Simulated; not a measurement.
An input meant for the cluster Ag₂H₂ (charge 0, triplet; with a point charge).

```yaml
crystal:
  periodic: [false, false, false]
  atoms:
    - {symbol: Ag, position_ang: [-1.591905, -1.234923, -0.293806]}
    - {symbol: Ag, position_ang: [0.575988, 0.383029, 0.132776]}
    - {symbol: H, position_ang: [2.063467, 0.509012, 0.832700]}
    - {symbol: H, position_ang: [-1.047550, 0.342882, -0.671681]}
basis:
  gaussian: {orbitals: def2-SVP, fitting: {mean_field: def2-universal-jkfit}, point_charges: [{charge: -1.00, position_ang: [6.478, -0.826, 0.825]}]}
magnetization: {spin_polarized: true, initial_magnetization: 2}
hamiltonian: {xc: {name: TPSS}}
scf: {omitted_lower_state_checks: [starts]}
```

```sh
$ dft run in.yaml --threads 4 --pin off --events-out ev --progress --plain --max-ram 3916MiB
```

Output, abridged:

```
Error: YAML parse error: error: line 11 column 19: hamiltonian.xc: no functional is named "TPSS"; the names, which are not case-sensitive, are SVWN5, SPW92, PBE, PBE0, PBEsol, revPBE, revPBE0, RPBE, rPW86-PBE, HSE06, wPBEh, LC-wPBE, HISS, HF, BLYP, B3LYP, B3LYP5, BHLYP, CAM-B3LYP, r2SCAN, r2SCANh, r2SCAN0, r2SCAN50, B97, wB97, wB97X, wB97X-V, B97M-V, wB97M-V, B2PLYP, B2GP-PLYP, PBE0-DH, PBE-QIDH
 9 |   gaussian: {orbitals: def2-SVP, fitting: {mean_field: def2-universal-jkfit}, point…
10 | magnetization: {spin_polarized: true, initial_magnetization: 2}
11 | hamiltonian: {xc: {name: TPSS}}
12 | scf: {omitted_lower_state_checks: [starts]}
```

In this input the method's name isn't one that the program takes here. The input was rejected before any iteration.

Cost: the calculation behind this (4 atoms in its input) lasted 0.05 s of wall time on 4 threads of Arm Neoverse V2. The host was shared, so the time is rough. The program was a development build.
